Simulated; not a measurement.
The same path of GaH3O + H2 (7 atoms, charge 0, multiplicity 1) was run twice with different band settings. Lost on the way: H6–H7. Made: Ga1–H6, O2–H7.

Computed with RKS r2SCAN-D4/def2-SVP.

Relaxed end points:

```xyz
7
Properties=species:S:1:pos:R:3
Ga -0.046 -0.187 0.166
O -0.030 -0.667 1.892
H -0.907 -0.736 2.290
H 1.373 -0.140 -0.462
H -1.428 0.053 -0.520
H 0.086 2.436 0.565
H 0.192 2.104 1.242
```

```xyz
7
Properties=species:S:1:pos:R:3
Ga -0.003 0.495 -0.210
O 0.006 0.061 1.924
H -0.890 -0.199 2.185
H 1.352 -0.169 -0.625
H -1.357 -0.263 -0.481
H -0.062 2.060 -0.031
H 0.192 0.877 2.412
```

Common settings: movable images 7; climbing image yes; spring 5.0 eV/Å²; start path through a guess of the saddle point; force threshold 0.05 eV/Å; iteration limit 60; end points relaxed.

| run | optimiser | largest step |
| --- | --- | --- |
| 1 | quadratic models (default) | default |
| 2 | fire | 0.5 Å |

(1) What does each run give, and how far can it be trusted?

## Answers

(1) Run 1: converged after 7 iterations, highest image 0.758 eV above the first end. A vibrational analysis at the climbing image gives one clearly imaginary mode, 1095i cm⁻¹: a first-order saddle point.
Run 2: converged after 40 iterations, highest image 0.758 eV above the first end. Another band between the same ends (7 images) ends at a top of the same energy, where a vibrational analysis finds 1 clearly imaginary mode.
The orbitals stay closed-shell, which can raise the energy where a bond breaks towards radicals; this wasn't checked here.

Wall-clock times: r2SCAN-D4/def2-SVP relaxation (2 runs, 7 atoms), 26 to 46 s each; r2SCAN-D4/def2-SVP vibrational analysis, 74 s; r2SCAN-D4/def2-SVP path search (2 runs, 7 atoms), 2.8 to 13 min each. They ran on one thread of Arm Neoverse V1. The times give a sense of scale, and aren't a controlled comparison. The hosts were shared with other jobs. The program was a development build.
